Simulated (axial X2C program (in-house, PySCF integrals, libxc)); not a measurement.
## Spectroscopic constants of TsO

Calculated with an in-house all-electron X2C program for linear molecules (integrals from PySCF). Spin-free means the one-electron spin-free X2C Hamiltonian; two-component (2c) means X2C with spin–orbit coupling and atomic mean-field two-electron Coulomb and Gaunt terms, so the difference of the two also holds small scalar two-electron terms. Basis: Ts dyall-cv3z [14s16p11d8f1g], O dyall-av3z [7s6p3d2f] (cores contracted in-house); Gaussian nuclei, density fitting, unrestricted open shells. Masses: Ts 294 u (mass number), O 15.995 u.

State, spin-free: M_S = 1/2, Λ = 1 (beyond evenly filled blocks: π+α, π+β, π-α); electrons by block: σα: 21, σβ: 21, π+α: 13, π+β: 13, π-α: 13, π-β: 12, δ+α: 6, δ+β: 6, δ-α: 6, δ-β: 6, φ+α: 2, φ+β: 2, φ-α: 2, φ-β: 2. Fragments: Ts + O.

State, 2c: Ω = 3/2 (⟨Sz⟩ = 0.57, ⟨Lz⟩ = 0.93 at PBE0); electrons by block: 1/2: 34, -1/2: 34, 3/2: 19, -3/2: 18, 5/2: 8, -5/2: 8, 7/2: 2, -7/2: 2. Fragments: Ts + O.

```csv
Hamiltonian,level,Re (Å),ωe (cm⁻¹),ωexe (cm⁻¹),αe (cm⁻¹),De (eV),k (mdyn/Å),μ (D)
spin-free,PBE0,2.072,602.6,3.3,0.00176,2.05,3.25,-3.54
spin-free,LDA,2.058,640.5,2.81,0.00152,3.71,3.67,-3.66
2c,PBE0,2.134,539.6,4.56,0.00205,2.11,2.6,-5.63
2c,LDA,2.124,576.4,2.82,0.00152,3.79,2.97,-5.44
```

Dipoles are positive if O is the positive end.

One determinant describes the state; a PBE0 search over occupations chose it and may have missed a lower one. Dissociation energies refer to the lowest single-determinant-based atoms at the same level and basis. Density functionals use the spin component along the axis (collinear). The 2c atoms are single determinants rather than J levels; their spin–orbit lowering is only partly caught, and De is too large by that part. This holds for PBE0, LDA. The functionals have no current-density term, which raises determinants with orbital currents, atoms included.

No reliable constants came from CCSD (2c), CCSD (spin-free), CCSD(T) (2c), CCSD(T) (spin-free), HF (2c), HF (spin-free), MP2 (2c), MP2 (spin-free): no minimum in range, unconverged points, a curve that is not smooth, a change of character along it, or the two Hamiltonians disagreeing along it.

Rough cost a point (2c) on 1 thread(s) of a shared host, integrals apart: PBE0 1.8 s, LDA 0.5 s.

The whole task took 16 min on 1 thread of Intel(R) Xeon(R) Processor @ 2.30GHz (shared host).
